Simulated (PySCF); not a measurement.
A computed series M(CH3)3

Computed with PySCF 2.14.0, PBE0, def2-SVP on the ligands, density fitting, scalar-relativistic core potentials, no spin-orbit coupling, vacuum. Each member is relaxed from one template within its symmetry. Distances are means of the shortest metal–ligand contacts, charges and spins Mulliken's; removal energies are rigid, with the ligand's formal charge and no counterpoise, so too large; for an anion taken off a cation in vacuum most of it is the attraction of opposite charges, and multiply charged cations can part far more cheaply with an electron moved from ligand to metal. lcecp potentials hold a fixed number of 4f electrons in the core, out of states, spins and gaps.

| metal | basis on the metal | point group | M–CH3 (Å) | charge on M (e) | dipole (D) | removal of one CH3 (eV) | strongest infrared band, degenerate modes summed (cm⁻¹) | unstable modes (below −25 cm⁻¹) |
| --- | --- | --- | --- | --- | --- | --- | --- | --- |
| Ce | lcecp-1-SVP with ECP47 | C3 | 2.470 | 1.15 | 4.69 | 9.04 | 385 | 0 |
| Ho | lcecp-1-SVP with ECP56 | C3 | 2.353 | 1.08 | 4.14 | 9.55 | – | not given |

Q: Order these by the M–CH3 distance, lowest first.
A. Yb, lcecp-1-SVP with ECP59
B. Gd, lcecp-1-SVP with ECP53
C. Y, def2-SVP with ECP28
D. Pm, lcecp-1-SVP with ECP50
E. Bi, def2-SVP with ECP60

A: E (2.276), A (2.325), C (2.340), B (2.386), D (2.423).

Q: What else do they give?

A: 
```tsv
metal	basis on the metal	point group	M–CH3 (Å)	charge on M (e)	dipole (D)	removal of one CH3 (eV)	strongest infrared band, degenerate modes summed (cm⁻¹)	unstable modes (below −25 cm⁻¹)
Y	def2-SVP with ECP28	C3	2.340	1.10	3.89	9.57	488	0
Pm	lcecp-1-SVP with ECP50	C3	2.423	1.11	4.61	9.22	393	0
Gd	lcecp-1-SVP with ECP53	C3	2.386	1.11	4.47	9.38	402	0
Yb	lcecp-1-SVP with ECP59	C3	2.325	1.08	3.68	9.70	–	not given
Bi	def2-SVP with ECP60	C3v	2.276	0.48	0.20	10.79	791	0
```

From Ce to Yb the M–CH3 distance shrinks by 0.14 Å, the lanthanide contraction, and the energy to remove one CH3 rises by 0.66 eV.

Moved off a saddle point of the template and relaxed again: Y, Ce, Pm, Gd, Ho, Yb, Bi. One start shape was tried for each, so a minimum needn't be the lowest isomer.

Run times: 26 timed runs behind this (inputs of 13 atoms) took 1.3 s to 3.9 min of wall time each (median 52 s), on 2 threads of various AMD EPYC, Arm Neoverse and Intel Xeon processors. The hosts were shared, so the times are rough.
